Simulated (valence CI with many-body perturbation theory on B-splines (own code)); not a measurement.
Level structure of Ts XXXV

Computed by valence CI with perturbative core correlation (CI+MBPT): five valence electrons over a frozen Dirac-Fock core [Xe] 4f14 5d10, radial functions for each j: 7 s, 7 p, 7 d, 7 f, 4 g, 2 h, with the one-electron correlation potential Σ1 (screened to all orders), the two-electron term Σ2, the three-electron term Σ3, Breit, model QED; selected single and double excitations, second order for the rest, scaled by the run's own slope (own B-spline code, finite nucleus).

No measured spectrum was set against this ion. As an estimate, large intervals hold to a few tenths of a per cent, small ones and those within an open d or f shell to about a per cent. Among the levels kept, up to 890 cm⁻¹ of a level comes from second order outside the variational space, and about a tenth of that is noise between levels of different J, which matters for small intervals. The start configuration was taken from a lighter ion of the sequence.

Levels 91 to 135 of 214, with energies above the lowest level, (5f5/2^5) J=5/2. "Leading %" is the weight of the configuration and term that name the level; weights of strongly mixed levels are sums over their largest components and can fall short. In the jj column 3d3/2^4 stands for four electrons in 3d with j = 3/2. Lifetimes count E1, E2, E3, M1 and M2 decay at the calculated energies, and are blank where another channel may lead or the interval is too uncertain; long ones can be off by a factor of two.

```
No.  Configuration  Term     J  E (cm⁻¹)  Leading %  Lifetime                 Leading jj
 91            5f5   6H°  13/2    266940         26   39.0 μs     5f5/2^2 5f7/2^3 (64 %)
 92            5f5   4D°   5/2    267940         23   23.8 μs     5f5/2^3 5f7/2^2 (63 %)
 93         5f4.6s    6G   9/2    267960         21   5.02 μs    5f5/2^3 5f7/2 6s (80 %)
 94            5f5   2K°  15/2    269080         27   62.9 μs     5f5/2^3 5f7/2^2 (52 %)
 95            5f5   4H°   9/2    269110         24   64.2 μs     5f5/2^3 5f7/2^2 (77 %)
 96            5f5   2F°   7/2    269470         27   40.5 μs     5f5/2^3 5f7/2^2 (51 %)
 97            5f5   2H°  11/2    271800         32    113 μs     5f5/2^3 5f7/2^2 (89 %)
 98         5f4.6s    4F   7/2    272110         19   4.34 μs    5f5/2^3 5f7/2 6s (83 %)
 99            5f5   4F°   5/2    272120         30   22.2 μs     5f5/2^2 5f7/2^3 (63 %)
100            5f5   4H°   7/2    272740         20   28.4 μs     5f5/2^2 5f7/2^3 (64 %)
101         5f4.6s    4H  13/2    273310         34   3.59 μs    5f5/2^3 5f7/2 6s (87 %)
102         5f4.6s    2P   1/2    273590         35   1.29 μs    5f5/2^3 5f7/2 6s (92 %)
103            5f5   2K°  13/2    273980         32    102 μs     5f5/2^3 5f7/2^2 (74 %)
104         5f4.6s    4H  11/2    274230         20   7.72 μs    5f5/2^3 5f7/2 6s (83 %)
105            5f5   2G°   9/2    274320         21   42.4 μs     5f5/2^2 5f7/2^3 (46 %)
106            5f5   4F°   5/2    275120         36   18.4 μs     5f5/2^3 5f7/2^2 (67 %)
107         5f4.6s    6D   5/2    275270         41   1.94 μs    5f5/2^3 5f7/2 6s (78 %)
108            5f5   4D°   3/2    275660         23   2.09 μs     5f5/2^3 5f7/2^2 (64 %)
109            5f5   4G°   9/2    277180         26   39.0 μs     5f5/2^2 5f7/2^3 (52 %)
110            5f5   4K°  17/2    278420         40   43.4 μs     5f5/2^2 5f7/2^3 (93 %)
111            5f5   4D°   3/2    279150         34   5.63 μs     5f5/2^2 5f7/2^3 (78 %)
112            5f5   4M°  19/2    280530         61   51.9 μs     5f5/2^2 5f7/2^3 (98 %)
113            5f5   4P°   1/2    283210         60   17.2 μs     5f5/2^2 5f7/2^3 (79 %)
114            5f5   4G°   9/2    283320         26   27.4 μs     5f5/2^2 5f7/2^3 (91 %)
115         5f4.6s    6I  13/2    284190         49   7.46 μs  5f5/2^2 5f7/2^2 6s (84 %)
116         5f4.6s    2I  11/2    285120         23   2.35 μs    5f5/2^3 5f7/2 6s (84 %)
117            5f5   4K°  15/2    285680         51   40.7 μs     5f5/2^2 5f7/2^3 (90 %)
118            5f5   4D°   1/2    286550         50   8.34 μs     5f5/2^3 5f7/2^2 (61 %)
119         5f4.6s    2G   7/2    287060         20   1.86 μs    5f5/2^3 5f7/2 6s (86 %)
120            5f5   4M°  21/2    287650         52   71.9 μs     5f5/2^2 5f7/2^3 (97 %)
121            5f5   4L°  19/2    288510         50   58.3 μs     5f5/2^2 5f7/2^3 (99 %)
122            5f5   6F°  11/2    288920         25               5f5/2^2 5f7/2^3 (79 %)
123            5f5   2G°   7/2    290510         25   1.88 μs     5f5/2^3 5f7/2^2 (60 %)
124         5f4.6s    6I  11/2    290530         31   9.09 μs  5f5/2^2 5f7/2^2 6s (89 %)
125        5f3.6s2   2D°   3/2    291640         28   8.20 μs        5f5/2^3 6s^2 (60 %)
126            5f5   4G°   5/2    292520         23   16.5 μs     5f5/2^2 5f7/2^3 (88 %)
127            5f5   4H°  13/2    293210         39   39.5 μs     5f5/2^2 5f7/2^3 (94 %)
128         5f4.6s    2H   9/2    293460         23   1.68 μs    5f5/2^3 5f7/2 6s (85 %)
129         5f4.6s    6I  15/2    293880         48   9.09 μs  5f5/2^2 5f7/2^2 6s (86 %)
130            5f5   4K°  11/2    294200         23               5f5/2^2 5f7/2^3 (92 %)
131            5f5   2M°  17/2    294520         41   82.4 μs     5f5/2^2 5f7/2^3 (96 %)
132         5f4.6s    4D   3/2    294590         32    724 ns    5f5/2^3 5f7/2 6s (85 %)
133            5f5   4F°   7/2    295530         34   31.2 μs     5f5/2^2 5f7/2^3 (81 %)
134         5f4.6s    2F   5/2    295620         26   1.18 μs    5f5/2^3 5f7/2 6s (87 %)
135            5f5   4H°   7/2    297940         22   10.3 μs     5f5/2^2 5f7/2^3 (75 %)
```

Where two levels of one J and parity lie close, their mixing, g and order are uncertain.

Timing: the run behind this took 22 min of wall time on one thread of Intel Xeon at 2.3 GHz. The host was shared with other jobs.
